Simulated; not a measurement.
Values are calculated unless marked as measured or tabulated.
All-electron atom: the einsteinium ion Es55+ in [Kr] 4d8. Level of theory: Dirac Kohn-Sham, RPBE, spin-unpolarised, spherical densities, finite nucleus; open shells are shared between the two j in proportion to 2j + 1; Fermi nuclear charge, rms radius 5.85 fm (estimated from 0.836 A^(1/3) + 0.57 fm) (a radial shooting solver on a logarithmic mesh with Libxc functionals).

Normalised radial functions P(r) = r R(r) (large component), r in bohr:

r	3d5/2	4p1/2
0.000647	0.0000	0.0609
0.000816	0.0000	0.0741
0.001037	0.0001	0.0909
0.001319	0.0002	0.1120
0.001676	0.0004	0.1385
0.002114	0.0007	0.1710
0.002688	0.0014	0.2135
0.003417	0.0027	0.2678
0.004343	0.0052	0.3366
0.005477	0.0099	0.4193
0.006963	0.0190	0.5234
0.008852	0.0359	0.6453
0.01125	0.0670	0.7783
0.01419	0.1202	0.9022
0.01804	0.2145	0.9957
0.02293	0.3711	1.0062
0.02916	0.6176	0.8714
0.03677	0.9650	0.5476
0.04674	1.4433	-0.0021
0.05942	2.0038	-0.6843
0.07554	2.5378	-1.2651
0.09526	2.8632	-1.4053
0.1211	2.8266	-0.8433
0.154	2.3471	0.3677
0.1957	1.5730	1.6657
0.2468	0.8308	2.2909
0.3138	0.3100	1.9753
0.3989	0.0763	1.1122
0.5071	0.0111	0.3947
0.6395	0.0009	0.0864
0.8129	0.0000	0.0092

3d5/2: eigenvalue -7145.7 eV, 0 radial nodes, <r> = 0.127 bohr, 90 % of the charge inside 0.195 bohr. 4p1/2: eigenvalue -4198.6 eV, 2 radial nodes at r = 0.0467, 0.144 bohr, <r> = 0.261 bohr, 90 % of the charge inside 0.376 bohr.

Timing: the calculation behind this took 0.15 s of wall time on one thread (processor not recorded).
